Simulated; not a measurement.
A set of 12 reactions (ligand exchange), with CCSD(T)/CBS values in kJ/mol:

| reaction | ΔE |
| --- | --- |
| `F[SiH2]NP` + `OB(F)F` → `FB(F)OP` + `N[SiH2]F` | 6.6 |
| `[CH3][GeH2][C]#C[SiH](C)F` + `BBO` → `BBO[SiH](C)F` + `C#[C][GeH2][CH3]` | -65.0 |
| `[CH3][GeH2][C]#C[SiH](C)F` + CH₃NH₂ → `CN[SiH](C)F` + `C#[C][GeH2][CH3]` | -28.3 |
| `F[SiH2]N([SiH3])[SiH3]` + `O[SiH](Cl)Cl` → `[SiH3]O[SiH](Cl)Cl` + `F[SiH2]N[SiH3]` | -50.1 |
| `C[SiH](C)I` + `Cl[SiH2][NH][GeH3]` → `C[SiH](C)[N]([GeH3])[SiH2]Cl` + HI | 28.6 |
| `CB(O)[SiH3]` + `[OH][AlH][SiH3]` → `[SiH3][O][AlH][SiH3]` + `CBO` | -131.3 |
| `[SiH3]N[SiH2]O[SiH3]` + CH₃OH → `CO[SiH2]O[SiH3]` + `N[SiH3]` | -33.4 |
| `B[O][Ga]([Cl])[O][SiH3]` + `B1N[SiH2]1` → `BN1B[SiH2]1` + `[OH][Ga]([Cl])[O][SiH3]` | 43.5 |
| `CSC(F)[SiH3]` + `O[Si](O)(F)Cl` → `O[Si](F)(Cl)O[SiH3]` + `CSCF` | -120.9 |
| `C#[C][Ti]([OH])([F])[F]` + H₂S → `[OH][Ti]([F])([F])[SH]` + `C#C` | -64.7 |
| `O[SiH](O)[SiH2][SiH3]` + `[OH][GeH3]` → `O[SiH](O)[O][GeH3]` + `[SiH3][SiH3]` | -143.3 |
| `CB(O)C=[Se]` + NH₃ → `CB(N)O` + `C=[Se]` | -74.1 |

Program: an electronic-structure code. Geometries: PBE0-D4/def2-TZVP. ΔE: electronic, gas phase. CCSD(T)/CBS adds triple-zeta CCSD(T) − MP2 to the extrapolated MP2 energy (def2 sets, frozen cores). This one scheme is used for every species. Functionals use def2-TZVPP. B3LYP here is the variant with VWN-RPA as its local correlation; programs differ in this. def2 core potentials past Kr. For Ga, Ge, I, Se, Ti outer-core shells are correlated without core-valence functions, which leaves a few kJ/mol of doubt a bond. Scalar relativity is left out up to krypton. One conformer a species, not always the lowest.

Task: Give the mean, mean absolute and largest difference (level minus CCSD(T)/CBS, kJ/mol) for: PBE-D4, r2SCAN-D4, PBE0-D4, B3LYP-D4, ωB97X-V, B2PLYP, r2SCAN, PBE0, HF/def2-TZVPP, SCS-MP2/def2-TZVPP, HF/def2-QZVPP, SCS-MP2/def2-QZVPP, HF/CBS(def2), MP2/CBS(def2). (Estimate.)

Result: the program gave:
```json
{"level": "PBE-D4", "mean": "9.0", "mean absolute": "9.9", "largest": "29.1"}
{"level": "r2SCAN-D4", "mean": "1.4", "mean absolute": "3.1", "largest": "6.0"}
{"level": "PBE0-D4", "mean": "5.3", "mean absolute": "5.9", "largest": "17.9"}
{"level": "B3LYP-D4", "mean": "-1.4", "mean absolute": "2.2", "largest": "-5.3"}
{"level": "ωB97X-V", "mean": "-0.4", "mean absolute": "1.9", "largest": "-4.8"}
{"level": "B2PLYP", "mean": "-2.3", "mean absolute": "3.9", "largest": "6.5"}
{"level": "r2SCAN", "mean": "1.4", "mean absolute": "3.6", "largest": "6.2"}
{"level": "PBE0", "mean": "5.2", "mean absolute": "6.4", "largest": "16.7"}
{"level": "HF/def2-TZVPP", "mean": "-11.6", "mean absolute": "16.1", "largest": "-32.4"}
{"level": "SCS-MP2/def2-TZVPP", "mean": "-2.8", "mean absolute": "4.2", "largest": "-11.8"}
{"level": "HF/def2-QZVPP", "mean": "-12.6", "mean absolute": "17.0", "largest": "-35.0"}
{"level": "SCS-MP2/def2-QZVPP", "mean": "-2.9", "mean absolute": "3.9", "largest": "-12.7"}
{"level": "HF/CBS(def2)", "mean": "-12.8", "mean absolute": "17.1", "largest": "-35.3"}
{"level": "MP2/CBS(def2)", "mean": "-0.5", "mean absolute": "3.0", "largest": "-7.2"}
```

The largest T1 diagnostic in the set is 0.024, for `[OH][Ti]([F])([F])[SH]` (customary mark 0.02).

CCSD(T)/CBS is a level of theory with its own doubt, and the functionals carry their triple-zeta basis error, so these figures describe this set and don't rank the functionals.

Wall-clock times of runs on species here (2 to 19 atoms): PBE-D4/def2-TZVPP single point (46 runs), 0.2 to 6.5 s each on 2 to 4 threads, plus one NVIDIA H100 GPU for 5 of the runs; B3LYP-D4/def2-TZVPP single point (46 runs), 0.25 to 9.5 s each on 2 to 4 threads, plus one NVIDIA H100 GPU for 5 of the runs; wB97X-V/def2-TZVPP single point (46 runs), 0.45 to 13 s each on 2 to 4 threads, plus one NVIDIA H100 GPU for 5 of the runs; MP2/def2-QZVPP single point (32 runs), 2.7 to 46 s each on 2 to 4 threads, plus one NVIDIA H100 GPU for 7 of the runs; CCSD(T)/def2-QZVPP single point (14 runs), 2.6 s to 1.9 min each on 2 to 4 threads, plus one NVIDIA H100 GPU for 5 of the runs; PBE0-D4/def2-TZVP vibrational analysis (34 runs), 2.9 s to 5.2 min each on 2 to 4 threads, plus one NVIDIA H100 GPU for 3 of the runs. They ran on various AMD EPYC, Arm Neoverse and Intel Xeon processors (where recorded). Some hosts and some GPUs were shared, so the times are rough. The program was a development build.
